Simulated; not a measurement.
Species: Kr2+. Configuration: [Ar] 3d9.75 4s2 4p4.25 (fractional occupations, a model configuration).

Method: scalar-relativistic Kohn-Sham, PBE, spin-polarised, spherical densities, finite nucleus; open shells are filled with parallel spins first; Fermi nuclear charge, rms radius 4.1884 fm; computed with a radial shooting solver on a logarithmic mesh with Libxc functionals.

Energy parts (eV):
part                       energy
total                  -75868.383
kinetic                 77606.152
electron-nucleus      -182055.004
Hartree                 31180.198
exchange-correlation    -2599.728

Orbitals (lengths in bohr, moments of r in powers of bohr; <r^-3> diverges for s and p1/2; r(max) is where P^2 peaks; r(90%) holds 90 % of the orbital's charge):
orbital	occ.	eigenvalue (eV)	r(max)	<1/r>	r(90%)	<r^-3>
1s up	1	-14188.57	0.02708	36.76	0.0742	-
1s down	1	-14188.41	0.02708	36.76	0.0742	-
2s up	1	-1894.920	0.1542	8.164	0.284	-
2s down	1	-1894.558	0.1542	8.165	0.284	-
2p up	3	-1678.945	0.1234	7.984	0.261	1495
2p down	3	-1678.592	0.1234	7.984	0.261	1495
3s up	1	-293.2008	0.4664	2.707	0.786	-
3s down	1	-292.6005	0.4665	2.706	0.786	-
3p up	3	-224.3753	0.4625	2.555	0.821	223.4
3p down	3	-223.7534	0.4626	2.555	0.820	223.2
3d up	5	-110.5639	0.4098	2.286	0.900	27.27
3d down	4.75	-109.8783	0.4099	2.287	0.899	27.29
4s up	1	-47.6792	1.309	0.8957	2.18	-
4s down	1	-45.8343	1.304	0.8972	2.19	-
4p up	3	-32.3464	1.469	0.7685	2.55	23.37
4p down	1.25	-30.5442	1.469	0.7638	2.58	23.17
4d up	0	-12.8494	2.109	0.4918	4.08	1.325
4d down	0	-11.6706	2.210	0.4663	4.31	1.156
5s up	0	-12.8957	3.413	0.3503	5.30	-
5s down	0	-12.3576	3.460	0.3429	5.42	-

The highest occupied level is 4p down at -30.544 eV. The density falls to 0.001 e/bohr^3 at r = 3.47 bohr. Spin moment in Bohr magnetons: 2. The electron density at the nucleus is 5.015e+04 e/bohr^3 (large components only). The spin density at the nucleus is -0.6804 e/bohr^3 (1s -0.3177, 2s -0.3406, 3s 0.3878, 4s -0.4100). Summed over all electrons, <r^2> = 25.96 bohr^2, which gives a Langevin (diamagnetic) susceptibility term of -20.6 x 10^-6 cm^3/mol.

Time and hardware: the run behind this needed 0.2 s on one thread (processor not recorded).
